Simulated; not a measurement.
Reactions of `BNC(F)S`.

Program: an electronic-structure code. Geometries: PBE0-D4/def2-TZVP. ΔE: electronic, gas phase. CCSD(T)/CBS adds triple-zeta CCSD(T) − MP2 to the extrapolated MP2 energy (def2 sets, frozen cores). This one scheme is used for every species. For Ga, Se outer-core shells are correlated without core-valence functions, which leaves a few kJ/mol of doubt a bond. Scalar relativity is left out up to krypton. One conformer a species, not always the lowest. Close contacts that the SMILES don't draw, and that count in the energies: S···B 2.17 Å in `CBC(F)S`.

Task: Order these by ΔE at CCSD(T)/CBS, lowest first. (An estimate is asked.)
A. `BNC(F)S` + `N[SiH]([SiH3])S` → `BN[SiH]([SiH3])S` + `NC(F)S`
B. `BNC(F)S` + `BC` → `CBC(F)S` + `BN`
C. `BNC(F)S` + `[SiH3][SiH2][SeH]` → `B[Se][SiH2][SiH3]` + `NC(F)S`
D. `BNC(F)S` + `[OH][Ga]([Cl])[O][SiH3]` → `B[O][Ga]([Cl])[O][SiH3]` + `NC(F)S`

Result: B (-70.0 kJ/mol), A (-6.2 kJ/mol), D (+6.6 kJ/mol), C (+47.3 kJ/mol).

Largest T1 diagnostic: 0.014, for `B[O][Ga]([Cl])[O][SiH3]`.

Wall times of runs on species here: PBE0-D4/def2-TZVP vibrational analysis (7 runs), 9 s to 3 min each. They ran on 2 to 4 threads of various AMD EPYC, Arm Neoverse and Intel Xeon processors (where recorded), plus one NVIDIA H100 GPU for one of the runs. Some shared hosts and GPUs; development build.
